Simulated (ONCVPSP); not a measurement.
**Logarithmic derivatives: uranium, ONCV**

```json
{
 "Element": "U (Z = 92)",
 "Generator": "ONCVPSP 4.0.1",
 "Type": "optimised norm-conserving Vanderbilt (ONCV)",
 "Functional": "PBEsol",
 "Relativity": "fully relativistic",
 "Frozen core": "[Xe] 4f14 5d10",
 "Valence charge": "14",
 "Reference configuration": "5f3 6s2 6p6 6d2 7s1",
 "Partial waves": "6s+7s: rc 2.20 bohr, ncon 4, nbas 8, qcut 5.2 1/bohr, 2 projectors; 6p: rc 2.50 bohr, ncon 4, nbas 9, qcut 5.7 1/bohr, 1 projector; 6d: rc 4.00 bohr, ncon 4, nbas 9, qcut 4.2 1/bohr, 2 projectors, debl 3.9 Ha; 5f: rc 2.05 bohr, ncon 4, nbas 9, qcut 7.8 1/bohr, 2 projectors, debl 0.7 Ha",
 "Local potential": "polynomial inside 1.50 bohr (lpopt 4, dvloc0 1 Ha)",
 "Core correction": "Teter function, fcfact 2.25, rcfact 1.65"
}
```

Open shells are filled in proportion to 2j + 1.

The phase is arctan(r·R′/R) of the radial function R(r), unwrapped; energies in Ha, scanned from -3 to 5 Ha. A pole is an energy at which the radial function vanishes at the test radius. The pseudo phase is shifted by a multiple of π to meet the all-electron one at the reference energy, and phase errors are pseudo minus all-electron; the curves can meet again beyond the range given. Levels narrower than the energy grid can be missing from the lists of poles.

Question: For each channel, where are the poles, and over which energies does the pseudopotential scatter like the atom?

Answer:

```csv
channel,radius (bohr),reference energy (Ha),"poles, all-electron","poles, pseudo",unbroken range about the reference energy with phases within 0.05 rad,phase error 1 Ha above the reference energy (rad)
s,2.24,-0.15,"-1.37, 4.39","-1.37, 3.12, 4.61",below 3.0,-0.005
p3/2,2.53,-0.75,"-0.31, 4.16","-0.32, 1.65",below 0.3,-0.041
p1/2,2.53,-1.07,"-0.82, 3.42","-0.82, 1.72",below 0.0,-0.044
d5/2,4.07,-0.06,"0.10, 1.52, 3.81","0.10, 1.59, 3.81",below 0.4,+0.045
d3/2,4.07,-0.08,"0.06, 1.46, 3.72","0.06, 1.57, 3.72",below 0.3,+0.066
f7/2,2.08,-0.08,0.30,0.30,the whole range,+0.000
f5/2,2.08,-0.11,0.25,0.25,the whole range,+0.000
```

Note: no bound ghost flagged; GHOST(+) flagged for s at 87.6 eV, d3/2 at 194.5 eV.

Phases in the d3/2 channel:

```
E (Ha)  all-electron  pseudo
 -2.98         1.458   1.458
 -2.54         1.447   1.447
 -2.10         1.433   1.433
 -1.66         1.412   1.412
 -1.22         1.378   1.379
 -0.78         1.310   1.312
 -0.34         1.009   1.017
  0.10        -1.631  -1.623
  0.54        -3.006  -2.595
  0.98        -4.545  -4.492
  1.42        -4.703  -4.676
  1.86        -4.817  -4.781
  2.30        -5.326  -5.059
  2.74        -7.631  -7.580
  3.18        -7.784  -7.780
  3.62        -7.843  -7.843
  4.06        -7.891  -7.890
  4.50        -7.963  -7.956
  4.94        -8.351  -8.192
```

The phases are scanned on a grid, which can step over a narrow ghost, so a range of agreement may be shorter than given.

The ONCVPSP run behind this took 8.6 s of wall time on one thread (processor not recorded).
